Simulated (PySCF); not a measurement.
The aim was a calculation of CH9NSi2 (SMILES C[SiH2][SiH2]N), singlet, at the geometry of the source list with HF/6-31G, IEF-PCM(water) in PySCF.

The PySCF input:
```python
from pyscf import gto, scf, solvent

mol = gto.Mole()
mol.atom = '''
    Si    1.006300   -0.487900    0.560100
    C     1.326700    1.390300    0.579300
    Si   -1.222300   -0.925000    0.073600
    N    -1.773700   -0.398900   -1.484700
    H     1.946000   -1.052100   -0.424500
    H     1.439600   -1.018900    1.860300
    H     1.098500    1.840800   -0.383600
    H     0.709800    1.884800    1.325200
    H     2.363800    1.620400    0.808400
    H    -2.146300   -0.239100    0.984300
    H    -1.526000   -2.359400    0.061900
    H    -1.390400   -0.847300   -2.302500
    H    -1.831800    0.592300   -1.657800
'''
mol.basis = '6-31g'
mol.charge = 0
mol.spin = 0
mol.verbose = 4
mol.build()

mf = scf.RHF(mol)
mf = mf.PCM()
mf.with_solvent.method = 'IEF-PCM'
mf.with_solvent.eps = 'water'
mf.kernel()
```

Output, abridged:

```
[INPUT] 12 H     -1.390400000000  -0.847300000000  -2.302500000000 AA   -2.627475203595  -1.601164945344  -4.351094401811 Bohr   0.0
[INPUT] 13 H     -1.831800000000   0.592300000000  -1.657800000000 AA   -3.461600314978   1.119284783580  -3.132787969304 Bohr   0.0

nuclear repulsion = 219.68036132859
number of shells = 42
number of NR pGTOs = 172
number of NR cGTOs = 62
basis = 6-31g
ecp = {}

******** <class 'pyscf.solvent._attach_solvent.PCMRHF'> ********
method = PCMRHF
initial guess = minao
damping factor = 0
level_shift factor = 0
DIIS = <class 'pyscf.scf.diis.CDIIS'>
diis_start_cycle = 1
diis_space = 8
diis_damp = 0
SCF conv_tol = 1e-09
SCF conv_tol_grad = None
SCF max_cycles = 50
direct_scf = True
direct_scf_tol = 1e-13
******** <class 'pyscf.solvent.pcm.PCM'> (In testing) ********

WARN: PCM is an experimental feature. It is still in testing.
Features and APIs may be changed in the future.

lebedev_order = 29 (302 grids per sphere)
eps = water
frozen = False
Set gradient conv threshold to 3.16228e-05
Initial guess from minao.
Traceback (most recent call last):
  File "input.py", line 29, in <module>
  File "<string>", line 2, in kernel
  File "site-packages/pyscf/scf/hf.py", line 2099, in scf
  File "site-packages/pyscf/scf/hf.py", line 132, in kernel
  File "site-packages/pyscf/solvent/_attach_solvent.py", line 88, in get_veff
  File "site-packages/pyscf/solvent/ddcosmo.py", line 764, in kernel
  File "site-packages/pyscf/solvent/pcm.py", line 470, in _get_vind
  File "site-packages/pyscf/solvent/pcm.py", line 433, in build
TypeError: unsupported operand type(s) for -: 'str' and 'float'
```

Task: Find the mistake and give the fix.

Result: Eps was given the solvent's name. The program stops before any SCF cycle: `TypeError: unsupported operand type(s) for -: 'str' and 'float'`. Mend: 78.3553.
```diff
 mf.with_solvent.method = 'IEF-PCM'
-mf.with_solvent.eps = 'water'
+mf.with_solvent.eps = 78.3553
 mf.kernel()
```
The mended run converges to -675.28181 Eh.
